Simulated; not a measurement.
Consider the formal exchange of groups at a Ga–O bond: `[GaH2][O][SbH2]` + `CC(C)CO` → `C[C](C)([GaH2])CO` + `[OH][SbH2]`.

Gas-phase electronic energies from the program, PBE0-D4/def2-TZVP geometries. CBS: MP2 limit from def2 TZ/QZ plus the TZ coupled-cluster correction, frozen cores. Functionals use def2-TZVPP. def2 core potentials past Kr. For Ga, Sb outer-core shells are correlated without core-valence functions, which leaves a few kJ/mol of doubt a bond. Scalar relativity is left out up to krypton. Each species was taken in one conformer, which may not be the lowest. Close contacts that the SMILES don't draw, and that count in the energies: O···Ga 2.22 Å in `C[C](C)([GaH2])CO`.

```json
{"level": "PBE-D4", "ΔE (kJ/mol)": "72.7"}
{"level": "r2SCAN-D4", "ΔE (kJ/mol)": "77.7"}
{"level": "PBE0-D4", "ΔE (kJ/mol)": "73.6"}
{"level": "HF/def2-TZVPP", "ΔE (kJ/mol)": "107.8"}
{"level": "SCS-MP2/def2-TZVPP", "ΔE (kJ/mol)": "81.5"}
{"level": "HF/def2-QZVPP", "ΔE (kJ/mol)": "110.5"}
{"level": "MP2/def2-QZVPP", "ΔE (kJ/mol)": "74.7"}
{"level": "MP2/CBS(def2)", "ΔE (kJ/mol)": "73.1"}
```

(1) What does CCSD(T)/CBS give? (Estimate.)

Largest T1 diagnostic among the species: 0.016.

## Answers

(1) Computed: +74.3 kJ/mol. The listed levels differ from it by -1.6, 3.4, -0.7, 33.5, 7.2, 36.2, 0.4, -1.2 kJ/mol.

The D4 term adds −9.4 kJ/mol with B3LYP and −5.1 kJ/mol with PBE0; it sums over pairs of atoms, weighted by their polarisabilities, and B3LYP, whose exchange is more repulsive, gets the larger term. In def2-TZVPP, CCSD(T) changes the Hartree–Fock value by −31.9 kJ/mol (the triples alone add −3.3 kJ/mol) and MP2 changes it by −33.1 kJ/mol.

B3LYP here is the variant with VWN-RPA as its local correlation; programs differ in this.

CCSD(T)/CBS has its own doubt, a few kJ/mol and more with outer-core shells, so smaller differences from it don't rank the levels.

Wall times of runs on species here (5 to 17 atoms): PBE-D4/def2-TZVPP single point (4 runs), 1.2 to 14 s each on 2 to 4 threads, plus one NVIDIA H100 GPU for one of the runs; PBE0-D4/def2-TZVP vibrational analysis (2 runs), 27 s to 2.1 min each on 2 threads. They ran on various AMD EPYC, Arm Neoverse and Intel Xeon processors. The hosts and some GPUs were shared with other jobs. The program was a development build.
